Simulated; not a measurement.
Input (B3LYP/def2-TZVPD):

Input:
```yaml
crystal:
  periodic: [false, false, false]
  atoms:
    - {symbol: Be, position_ang: [-0.00244410, 0.49155060, -0.08914113]}
    - {symbol: F, position_ang: [1.18983741, -0.20123978, -0.52014940]}
    - {symbol: F, position_ang: [-1.18875115, -0.01722715, 0.55976768]}
basis:
  gaussian:
    orbitals: def2-TZVPD
hamiltonian:
  xc: {name: B3LYP}
total_charge: -1
magnetization: {spin_polarized: true, initial_magnetization: 1}
output: {forces: true}
```

Output:

```
WARN dft: RAYON_NUM_THREADS=1 ignored (pool sized by the plan → 1); use --threads N
Functional definition: B3LYP
integrals: 0.02 GiB planned
551 factors; their error is unknown
mean field: 0.29 GiB planned
mean field evaluation 1: about -5840.7767 eV, gradient 2.1e1 eV
mean field evaluation 2: about -5839.3035 eV, gradient 3.4e1 eV
mean field evaluation 4: about -5842.1865 eV, gradient 5.3e-1 eV
mean field evaluation 8: about -5842.1993 eV, gradient 5.5e-2 eV
mean field evaluation 16: about -5842.1994 eV, gradient 1.1e-5 eV
mean field -5842.19935936 eV, -214.6968664715 hartree, gradient 1.0e-5 eV, S^2 0.750501; 0 other end points of the search recorded, 0 dependent functions left out
the calculation of the forces begins
reference -5842.19957925 eV, -214.6968745524 hartree; 12, 11 occupied and 90, 91 virtual orbitals, 551 factors
Total energy: -5842.19957925 eV, -214.6968745524 hartree
Atom 0 at    -0.002444     0.491551    -0.089141 Å, force     0.000062    -0.012463     0.002260 eV/Å
Atom 1 at     1.189837    -0.201240    -0.520149 Å, force    -0.063216     0.011120     0.027557 eV/Å
Atom 2 at    -1.188751    -0.017227     0.559768 Å, force     0.063154     0.001344    -0.029817 eV/Å
Dipole moment:     0.003759    -0.756069     0.137111 e Å
```
